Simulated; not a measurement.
Question: Excited configurations of Ra I: one electron is placed in a higher orbital outside [Rn] 7s1. The ground configuration is [Rn] 7s2. Method: scalar-relativistic Kohn-Sham, r2SCAN, spin-polarised, spherical densities, finite nucleus; open shells are filled with parallel spins first (spin-orbit coupling, left out, can overturn this in heavy ions); meta-GGA in the generalised Kohn-Sham scheme; Fermi nuclear charge, rms radius 5.7211 fm; computed with a radial shooting solver on a logarithmic mesh with Libxc functionals. Excitation = E - E(ground); binding = E(ion) - E, where the ion is the core of charge +1; n* = 1/sqrt(2 binding) in atomic units, and the quantum defect is n - n*.

| outer orbital | excitation (eV) | binding (eV) | n* | quantum defect | eigenvalue (eV) | <r> (bohr) |
|---|---|---|---|---|---|---|
| 5f | 4.068 | 0.933 | 3.818 | 1.182 | -0.388 | 16.00 |
| 7p | 1.694 | 3.307 | 2.028 | 4.972 | -1.856 | 6.300 |
| 7d | 3.671 | 1.330 | 3.199 | 3.801 | -0.683 | 13.15 |

Estimate the row for 6f.

Answer: excitation (eV) 4.294; binding (eV) 0.707; n* 4.386; quantum defect 1.614; eigenvalue (eV) -0.330; <r> (bohr) 25.57. The Delta-SCF ionisation energy is 5.001 eV (NIST Atomic Spectra Database: 5.278 eV, measured). Self-interaction in the functional shifts the binding energies and quantum defects, so they are the method's values and not measured ones.

Timing: 6 timed runs behind this took 0.25 to 2.3 s of wall time each (median 0.34 s), on one thread (processor not recorded).
